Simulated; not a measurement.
CH$_{9}$NOSi$_{2}$ (`CN([SiH3])[SiH2]O`), relaxed with RKS PBE0-D4/def2-TZVP in the Gaussian-basis code of the program from a GFN2-xTB geometry. The force threshold is 0.005 eV/Å; the program also tests the step.

Total charge 0; spin multiplicity 1.

Start:

```xyz
14

C    -0.131    1.681    0.142
N    -0.135    0.239    0.002
Si   -1.022   -0.650    1.196
Si    1.099   -0.401   -1.044
O     0.974   -2.007   -1.195
H    -1.097    2.031    0.504
H     0.638    2.015    0.845
H     0.070    2.150   -0.821
H    -1.218   -2.004    0.681
H    -2.310    0.039    1.336
H    -0.340   -0.692    2.497
H     2.450   -0.255   -0.512
H     0.901    0.274   -2.331
H     0.121   -2.419   -1.300
```

Q: By how much does the energy fall, and how many steps does the optimiser take? (An estimate is asked.)

A: The calculation gave: 14.54 kJ/mol, in 37 steps, 2 of them rejected.

Q: Which bonds change most? (Best estimate.)

A: Computed: Si4–O5 from 1.618 to 1.648 Å; Si3–H10 from 1.467 to 1.491 Å; Si4–H13 from 1.466 to 1.489 Å; N2–Si4 from 1.740 to 1.719 Å.

Q: Give the relaxed structure. (Estimate.)

A: The calculation gave: 
```xyz
14

C    -0.395    1.514   -0.097
N     0.068    0.166    0.226
Si   -0.579   -0.533    1.671
Si    1.031   -0.690   -0.911
O     0.210   -1.503   -2.086
H    -1.433    1.525   -0.451
H    -0.335    2.169    0.779
H     0.231    1.959   -0.875
H     0.010   -1.882    1.844
H    -2.065   -0.642    1.610
H    -0.252    0.332    2.839
H     1.775   -1.743   -0.190
H     1.908    0.326   -1.555
H    -0.173   -0.997   -2.803
```

Wall-clock time of a run on this molecule (14 atoms): PBE0-D4/def2-TZVP relaxation, 60 s. It ran on one NVIDIA H100 GPU, with 2 threads of AMD EPYC 7R13. The host and GPU were shared, so the time is rough. The program was a development build.
